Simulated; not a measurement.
One change: `C=C([SiH3])[SiH2]C` becomes `C=C([SiH3])S`.

PBE0-D4/def2-TZVP geometries, multiplicity 1. Each molecule was computed in one conformer, which needn't be the lowest.

```
                                                                                  property  `C=C([SiH3])[SiH2]C`
                                            size of the dipole moment (PBE/def2-TZVPP) / D                  0.74
                                                        LUMO energy (PBE0/def2-TZVPP) / eV                 -0.81
                                                   HOMO–LUMO gap (ωB97M-V/def2-TZVPP) / eV                 11.46
ideal-gas entropy at 298 K and 1 bar (rigid rotor, harmonic PBE0-D4/def2-TZVP) / J/(mol·K)                   380
                                                       HOMO energy (B3LYP/def2-TZVPP) / eV                 -7.76
                                                        HOMO energy (PBE0/def2-TZVPP) / eV                 -7.99
```

Q: What does the change do to each property? (Best estimate.)

A: The calculation gave: 
| property | `C=C([SiH3])S` | shift |
| --- | --- | --- |
| size of the dipole moment (PBE/def2-TZVPP) / D | 1.08 | 0.34 |
| LUMO energy (PBE0/def2-TZVPP) / eV | -0.55 | 0.26 |
| HOMO–LUMO gap (ωB97M-V/def2-TZVPP) / eV | 10.34 | -1.12 |
| ideal-gas entropy at 298 K and 1 bar (rigid rotor, harmonic PBE0-D4/def2-TZVP) / J/(mol·K) | 329 | -51 |
| HOMO energy (B3LYP/def2-TZVPP) / eV | -6.46 | 1.30 |
| HOMO energy (PBE0/def2-TZVPP) / eV | -6.69 | 1.30 |

With PBE0 the HOMO rises by 1.30 eV and the LUMO rises by 0.26 eV, so the gap narrows by about 1.04 eV. PBE moves the HOMO by 1.26 eV and ωB97M-V by 1.38 eV. The zero-point energy changes by -117.7 kJ/mol with -15 modes. Dipoles are sizes alone; their direction can turn. Modes under 60 cm⁻¹, often nearly free rotors, make the harmonic entropy too high.

Positive LUMOs are unbound, so they and the gaps depend on the basis.

B3LYP here is the variant with VWN-RPA as its local correlation; programs differ in this.

Wall times of runs on species here (10 to 15 atoms): PBE0-D4/def2-TZVPP single point (2 runs), 4.2 to 4.4 s each; B97M-V/def2-TZVPP single point (2 runs), 12 to 14 s each; wB97M-V/def2-TZVPP single point (2 runs), 16 to 17 s each; PBE0-D4/def2-TZVP relaxation (2 runs), 29 to 46 s each; PBE0-D4/def2-TZVP vibrational analysis (2 runs), 2.9 to 4.4 min each. They ran on 2 to 4 threads of Arm Neoverse V2. The hosts were shared, so the times are rough. The program was a development build.
